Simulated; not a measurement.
`CO[Si](O)([SiH3])Br` + `CO[SiH](Cl)Cl` → `[SiH3]O[SiH](Cl)Cl` + `CO[Si](C)(O)Br`  (redistribution)

Isolated molecules relaxed with PBE0-D4/def2-TZVP; ΔE leaves out vibrations. CBS: MP2 limit from def2 TZ/QZ plus the TZ coupled-cluster correction, frozen cores. For Br outer-core shells are correlated without core-valence functions, which leaves a few kJ/mol of doubt a bond. Scalar relativity is left out up to krypton. One conformer a species, not always the lowest.

```
         level  ΔE (kJ/mol)
 HF/def2-TZVPP       -228.5
MP2/def2-TZVPP       -225.7
```

Question: What does CCSD(T)/CBS give? (Best estimate.)

Answer: the program gave: -215.1 kJ/mol. The listed levels differ from it by -13.4, -10.6 kJ/mol.

Largest T1 diagnostic among the species: 0.011.

From PBE to PBE0 (25 % exact exchange), in def2-TZVPP and without D4, ΔE moves by −13.0 kJ/mol.

CCSD(T)/CBS has its own doubt, a few kJ/mol and more with outer-core shells, so smaller differences from it don't rank the levels.

Wall-clock times of runs on species here: PBE0-D4/def2-TZVP vibrational analysis (2 runs), 99 s to 2.3 min each. They ran on 4 threads of Arm Neoverse V1 (where recorded). Some shared hosts; development build.
